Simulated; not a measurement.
Cu(AsH3)(SeMe) (CH6AsCuSe), relaxed as a singlet with RKS PBE-D4/def2-SVP, starting from the GFN2-xTB geometry. Force threshold 0.02 eV/Å.

The relaxation made no stability test and no search for a lower SCF solution.

Start:

```tsv
atom	x (Å)	y (Å)	z (Å)
Cu1	0.2902	0.4993	-0.6425
As2	2.4677	0.8791	0.1045
H3	2.8012	1.4597	1.4277
H4	3.4046	1.7721	-0.6171
H5	3.4742	-0.2018	0.2428
Se6	-1.8366	0.1397	-1.4097
C7	-2.5499	-0.9887	0.0365
H8	-1.9695	-1.9058	0.0945
H9	-3.5836	-1.2134	-0.2100
H10	-2.4982	-0.4402	0.9733
```

Task: Estimate the energy that the relaxation releases and the steps that it takes.

Result: 0.13 eV, in 4 steps; 5.5 s on 4 threads of Arm Neoverse V2 on a shared host. No frequencies were taken in this run, so the end may be a saddle point.

Task: Does the start keep its bonding?

Result: By distances, no bond broke or formed. The bond that changes most is Cu1–As2, from 2.33 to 2.28 Å (atoms count from 1).

Task: Predict the relaxed structure.

Result: 
Cartesian coordinates in Å:
```
Cu 0.299 0.499 -0.632
As 2.433 0.861 0.100
H 2.711 1.465 1.478
H 3.354 1.797 -0.681
H 3.435 -0.288 0.228
Se -1.786 0.178 -1.429
C -2.494 -0.965 0.035
H -1.927 -1.911 0.119
H -3.544 -1.202 -0.224
H -2.480 -0.434 1.005
```
Bond lengths: 1 × As–Cu 2.28 Å; 1 × C–Se 1.99 Å; 1 × Cu–Se 2.26 Å; 3 × As–H 1.53 Å; 3 × C–H 1.11 Å.
